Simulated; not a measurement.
Program: an electronic-structure code. Geometries: PBE0-D4/def2-TZVP. ΔE: electronic, gas phase. CBS: MP2 limit from def2 TZ/QZ plus the TZ coupled-cluster correction, frozen cores. This one scheme is used for every species. DFT in def2-TZVPP. For Ge outer-core shells are correlated without core-valence functions, which leaves a few kJ/mol of doubt a bond. Scalar relativity is left out up to krypton. One conformer a species, not always the lowest.

Consider the germylene loss: `O=C[NH][GeH3]` → `NC=O` + `[GeH2]`.

`O=C[NH][GeH3]`:

Cartesian coordinates in Å:
```
O 1.914 0.505 0.100
C 1.316 -0.152 -0.724
N -0.007 -0.407 -0.644
Ge -0.955 0.287 0.807
H 1.816 -0.592 -1.607
H -0.427 -0.962 -1.372
H -0.876 1.815 0.777
H -0.390 -0.295 2.104
H -2.391 -0.199 0.559
```

`NC=O`:

Z-matrix (Å, degrees):
```
N
C 1 1.351
H 1 1.003 2 121.3
H 1 1.006 2 119.3 3 -180.0
O 2 1.206 1 125.0 3 180.0
H 2 1.107 1 112.3 3 -0.0
```

`[GeH2]`:

Cartesian coordinates in Å:
```
Ge -0.023 0.633 -0.397
H -0.570 0.186 1.033
H 0.592 -0.819 -0.635
```

```
        level  ΔE (eV)
      LC-ωPBE     2.02
HF/def2-TZVPP     1.67
```

Problem. What does CCSD(T)/CBS give? (Estimate.)

Solution. The program gave: +1.93 eV. The listed levels differ from it by 0.09, -0.26 eV.

Problem. What do rigid-rotor, harmonic-oscillator terms from PBE0-D4/def2-TZVP frequencies (298.15 K, 1 bar) make of the CCSD(T)/CBS value? (An estimate is asked.)

Solution. Computed: ΔZPE = -0.08 eV, ΔH = +1.90 eV, ΔS = 159 J/(mol·K), ΔG = +1.41 eV.

Largest T1 diagnostic among the species: 0.016.

In def2-TZVPP, CCSD(T) changes the Hartree–Fock value by +0.33 eV (the triples alone add +0.06 eV) and MP2 changes it by +0.50 eV. From BLYP to BHLYP (50 % exact exchange), in def2-TZVPP and without D4, ΔE moves by +0.31 eV. Leaving LDA and LC-ωPBE aside and taking each functional with its dispersion term where it has one, the values, not all of them listed here, spread over 0.49 eV, from BLYP-D4 to PBE-QIDH. LDA lies +0.46 eV from PBE without D4.

CCSD(T)/CBS has its own doubt, a few kJ/mol and more with outer-core shells, so smaller differences from it don't rank the levels.

Wall times of runs on species here (3 to 9 atoms): BLYP-D4/def2-TZVPP single point (3 runs), 0.3 to 2.9 s each on 2 to 4 threads; PBE0-D4/def2-TZVPP single point (3 runs), 0.3 to 1.7 s each on 2 to 4 threads; CCSD(T)/def2-TZVPP single point (3 runs), 1.2 to 73 s each on 2 to 4 threads; LC-wPBE/def2-TZVPP single point (2 runs), 0.45 to 4.2 s each on 4 threads; PBE0-D4/def2-TZVP relaxation (3 runs), 1.9 to 15 s each on 2 to 4 threads; PBE0-D4/def2-TZVP vibrational analysis (3 runs), 3 s to 2.8 min each on 2 to 4 threads. They ran on AMD EPYC 9R45 or Arm Neoverse V2 (where recorded). Some hosts were shared, so the times are rough. The program was a development build.
